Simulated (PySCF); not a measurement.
# Ionisation energy along the 15-electron series

Calculated with PySCF 2.14 and a two-component X2C-1e Hamiltonian (Gaussian nucleus, no Breit or QED terms), each ion in its own even-tempered basis scaled to its charge; GMP2 freezes 1s2 and drops the highest virtual spinors. Values in eV. NIST values: (m) measured, (s) semi-empirical, (t) theoretical.

```csv
ion,configuration,GHF (spin-free),GMP2 (spin-free),GHF (screened spin-orbit),GMP2 (screened spin-orbit),NIST
U⁷⁷⁺,[Ne] 3s2 3p3,10519.5,10520.3,10211.7,10212.5,10200 ± 120 (t)
Np⁷⁸⁺,[Ne] 3s2 3p3,10795.5,10796.2,10472.8,10473.6,10470 ± 120 (t)
Pu⁷⁹⁺,[Ne] 3s2 3p3,11075.7,11076.4,10737.7,10738.5,10730 ± 140 (t)
```

Between Z = 92 and Z = 94 the GMP2 (screened spin-orbit) value grows as Z to the power 2.34.
